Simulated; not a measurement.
A set of 12 reactions (ligand exchange), with CCSD(T)/CBS values in kJ/mol:

```csv
reaction,ΔE
`C[CH2][Zn][Cl]` + HBr → `[Cl][Zn][Br]` + `CC`,-168.0
`C[SiH](O)Cl` + `BS` → `BS[SiH](C)Cl` + H₂O,45.2
`C[BH][AlH][SiH2]C` + H–F → `C[BH][AlH][F]` + `C[SiH3]`,-188.8
`[NH2][Zr]([NH2])([Cl])[Cl]` + HCl → `[NH2][Zr]([Cl])([Cl])[Cl]` + NH₃,-94.2
`CO[SiH2][SnH3]` + `N[SiH2]F` → `CO[SiH2]N[SiH2]F` + `[SnH4]`,-49.3
`C[N](C)[Y]([OH])[O][SiH3]` + `OBF` → `FBO[SiH3]` + `C[N](C)[Y]([OH])[OH]`,30.2
`C=C[SiH](F)N[SiH2]F` + CH₃OH → `C=C[SiH](F)OC` + `N[SiH2]F`,-35.7
`[CH3][AlH][CH]=O` + `NC[SiH3]` → `[CH3][AlH][NH]C[SiH3]` + `C=O`,-118.5
`O[C@@H]1S[Si@@H]1O` + H–F → `O[C@@H]1S[Si@H]1F` + H₂O,-28.4
`[CH3][SnH2][SiH2]Cl` + `C=C=N` → `C=C=N[SiH2]Cl` + `[CH3][SnH3]`,-43.3
`C[SiH2]BO[SiH3]` + H–F → `FBO[SiH3]` + `C[SiH3]`,-181.0
`C/N=C\[Se]C` + PH₃ → `C[Se]P` + `C=NC`,-32.2
```

Computed with an electronic-structure code on PBE0-D4/def2-TZVP structures; ΔE is electronic, products minus reactants. CCSD(T)/CBS adds triple-zeta CCSD(T) − MP2 to the extrapolated MP2 energy (def2 sets, frozen cores). This one scheme is used for every species. Functionals use def2-TZVPP. def2 core potentials past Kr. For Br, Se, Sn, Y, Zr outer-core shells are correlated without core-valence functions, which leaves a few kJ/mol of doubt a bond. Scalar relativity is left out up to krypton. One conformer a species, not always the lowest.

Question: Give the mean, mean absolute and largest difference (level minus CCSD(T)/CBS, kJ/mol) for: PBE-D4, r2SCAN-D4, PBE0-D4, ωB97M-V, B2PLYP, r2SCAN, PBE0, MP2/def2-TZVPP, SCS-MP2/def2-TZVPP, CCSD(T)/def2-TZVPP, HF/def2-QZVPP, SCS-MP2/def2-QZVPP, MP2/CBS(def2), CCSD/CBS(def2). (Best estimate.)

Answer: Computed: 
| level | mean | mean absolute | largest |
| --- | --- | --- | --- |
| PBE-D4 | 7.0 | 8.1 | 21.4 |
| r2SCAN-D4 | -0.1 | 4.0 | -10.5 |
| PBE0-D4 | 3.5 | 4.4 | 17.5 |
| ωB97M-V | -1.8 | 4.5 | -11.5 |
| B2PLYP | -2.7 | 6.0 | -14.6 |
| r2SCAN | -0.5 | 4.2 | -12.2 |
| PBE0 | 2.6 | 3.6 | 12.5 |
| MP2/def2-TZVPP | -1.6 | 5.8 | 12.6 |
| SCS-MP2/def2-TZVPP | -2.9 | 6.5 | -13.5 |
| CCSD(T)/def2-TZVPP | 0.7 | 4.1 | 10.4 |
| HF/def2-QZVPP | -13.8 | 18.9 | -42.1 |
| SCS-MP2/def2-QZVPP | -3.6 | 4.6 | -14.8 |
| MP2/CBS(def2) | -2.3 | 3.5 | -8.7 |
| CCSD/CBS(def2) | -1.5 | 2.4 | -5.9 |

The largest T1 diagnostic in the set is 0.016, for `[NH2][Zr]([NH2])([Cl])[Cl]` (customary mark 0.02).

CCSD(T)/CBS is a level of theory with its own doubt, and the functionals carry their triple-zeta basis error, so these figures describe this set and don't rank the functionals.

Wall times of runs on species here (2 to 17 atoms): PBE0-D4/def2-TZVPP single point (42 runs), 0.15 to 22 s each on 2 to 4 threads, plus one NVIDIA H100 GPU for 5 of the runs; B97M-V/def2-TZVPP single point (32 runs), 0.45 to 37 s each on 2 to 4 threads, plus one NVIDIA H100 GPU for 2 of the runs; MP2/def2-QZVPP single point (26 runs), 4 to 65 s each on 2 to 4 threads, plus one NVIDIA H100 GPU for 5 of the runs; PBE0-D4/def2-TZVP vibrational analysis (31 runs), 0.8 s to 6.9 min each on 2 to 4 threads, plus one NVIDIA H100 GPU for one of the runs. They ran on various AMD EPYC, Arm Neoverse and Intel Xeon processors (where recorded). Some hosts and some GPUs were shared, and the program was a development build.
